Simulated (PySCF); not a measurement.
A series of related compounds: `InChI=1S/C8H8ClP/c9-8-5-7(3-4-10-8)6-1-2-6/h3-6H,1-2H2`; `COc1cc(C2CC2)ccp1`, C9H11OP; SMILES c1cc(C2CC2)ccp1, C8H9P; SMILES C1(C2=CC(C)=PC=C2)CC1, C9H11P; `Cc1cpccc1C1CC1`, C9H11P; SMILES O=Cc1cpccc1C1CC1, C9H9OP; `[SiH3]c1cpccc1C1CC1`, C8H11PSi.

Non-relativistic Hamiltonian, single conformer, rapidly exchanging positions averaged, no solvent. GFN2-xTB geometry; PBE0/pcSseg-1 with gauge-including orbitals; PySCF.

Referencing at the same level of theory: ³¹P (σref 318.38) against H3PO4.

How does the ³¹P shift change along the series?

Answers


```tsv
compound	change	δ (ppm)	HOMO–LUMO gap (eV)
Clc1cc(C2CC2)ccp1	H replaced by Cl	205.9	5.13
COc1cc(C2CC2)ccp1	H replaced by OCH3	129.5	5.24
c1cc(C2CC2)ccp1	base	211.7	5.31
Cc1cc(C2CC2)ccp1	H replaced by CH3	206.3	5.29
Cc1cpccc1C1CC1	H replaced by CH3	220.8	5.44
O=Cc1cpccc1C1CC1	H replaced by CHO	222.1	5.01
[SiH3]c1cpccc1C1CC1	H replaced by SiH3	215.4	5.41
```

Time and hardware: 7 timed runs behind this (PBE0/pcSseg-1 NMR shielding; inputs of 18 to 22 atoms) took 28 s to 2.8 min of wall time each (median 76 s), on one thread of various Arm Neoverse and Intel Xeon processors (where recorded). Some hosts were shared, so the times are rough.
